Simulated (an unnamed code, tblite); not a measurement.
Removing an electron: AlCl2(NCO) (AlCNCl2O). Total charge 0; singlet. Geometry: PBE-D4/def2-SVP. The unnamed code, gas phase; energy differences of separate SCF runs; the oxidised species was run as a doublet alone.

| atom | x (Å) | y (Å) | z (Å) |
| --- | --- | --- | --- |
| Al1 | -0.2657 | -0.7932 | -0.7691 |
| Cl2 | 0.2033 | -2.7973 | -0.4011 |
| Cl3 | -1.2206 | -0.2436 | -2.5461 |
| N4 | 0.1461 | 0.4389 | 0.4246 |
| C5 | 0.4304 | 1.2860 | 1.2465 |
| O6 | 0.7065 | 2.1091 | 2.0451 |

The xTB rows come from tblite.

```csv
level,−HOMO (eV),vertical IE (eV),−LUMO (eV),HOMO–LUMO gap (eV)
GFN1-xTB,12.71,15.59,8.26,4.45
revPBE-D4/def2-TZVP,7.54,10.40,2.06,5.49
PBE0-D4/def2-TZVP,9.04,11.02,1.41,7.64
```

(1) Estimate the rows for GFN2-xTB, PBE-D4/def2-TZVP.

Results:

(1) 
```json
{"level": "GFN2-xTB", "−HOMO (eV)": "12.20", "vertical IE (eV)": "14.97", "−LUMO (eV)": "7.86", "HOMO–LUMO gap (eV)": "4.34"}
{"level": "PBE-D4/def2-TZVP", "−HOMO (eV)": "7.62", "vertical IE (eV)": "10.45", "−LUMO (eV)": "2.19", "HOMO–LUMO gap (eV)": "5.43"}
```

Relaxing the oxidised species (PBE-D4/def2-SVP) changes its energy by -0.03 eV at PBE-D4/def2-TZVP, so the adiabatic ionisation energy to this nearest minimum is 10.42 eV. At PBE0-D4/def2-TZVP it is 10.93 eV.   Raw xTB energy differences between charge states are shifted by several eV; the methods need an empirical correction for them.

Timing (inputs of 6 atoms): wall time on Intel Xeon at 2.5 GHz. PBE0-D4/def2-TZVP single point in the unnamed code (2 runs), 5.5 to 23 s each on 4 threads. The times give a sense of scale. The hosts were shared with other jobs. The unnamed code was a development build.
